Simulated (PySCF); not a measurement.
Highest occupied level (eV) of eight silicon and germanium compounds: PBE beside HF, computed with PySCF for isolated molecules in the bases named; differences from unrounded values. The eight are the first of their class met in an unordered collection, after screening for sound electronic states; none was chosen by its value. Each molecule has one DFT geometry for both levels.

| molecule | basis | HF |
|---|---|---|
| C3H7NSi, SMILES N#CCC[SiH3] | def2-TZVP | -12.12 |
| Si(F)2(SiH3)2 (F2H6Si3), SMILES F[Si](F)([SiH3])[SiH3] | def2-TZVP | -10.64 |
| Si(CF3)(H)2(Me) (C2H5F3Si), SMILES C[SiH2]C(F)(F)F | def2-TZVP | -13.02 |
| C4H5ClSi, SMILES C=C([SiH2]C#C)Cl | def2-TZVP | -10.13 |
| C4H9ClSi, SMILES [SiH3]C[C@H]1[C@@H](Cl)C1 | def2-TZVP | -10.61 |
| Si(F)(Cl)(Me)2 (C₂H₆ClFSi), SMILES C[Si](C)(F)Cl | def2-TZVP | -12.01 |
| C2H5ClGe, SMILES [Cl][GeH2][CH]=C | def2-TZVP | -10.61 |
| Si(Cl)2(Me)(NH2) (CH5Cl2NSi), SMILES C[Si](N)(Cl)Cl | def2-TZVP | -11.60 |

**Question.** Estimate the PBE values and say how PBE differs from HF over the set. (The exact figures need the calculation; the answer reports its results.)

**Answer.** 
```
molecule                                                  PBE  difference
------------------------------------------------------  -----  ----------
C3H7NSi, SMILES N#CCC[SiH3]                             -7.74        4.38
Si(F)2(SiH3)2 (F2H6Si3), SMILES F[Si](F)([SiH3])[SiH3]  -6.80        3.83
Si(CF3)(H)2(Me) (C2H5F3Si), SMILES C[SiH2]C(F)(F)F      -7.74        5.28
C4H5ClSi, SMILES C=C([SiH2]C#C)Cl                       -6.51        3.63
C4H9ClSi, SMILES [SiH3]C[C@H]1[C@@H](Cl)C1              -6.40        4.21
Si(F)(Cl)(Me)2 (C₂H₆ClFSi), SMILES C[Si](C)(F)Cl        -7.36        4.65
C2H5ClGe, SMILES [Cl][GeH2][CH]=C                       -7.04        3.57
Si(Cl)2(Me)(NH2) (CH5Cl2NSi), SMILES C[Si](N)(Cl)Cl     -6.57        5.03
```
PBE lies below HF in 0 and above it in 8 of the eight; the mean signed difference is 4.32 and the largest 5.28 eV.
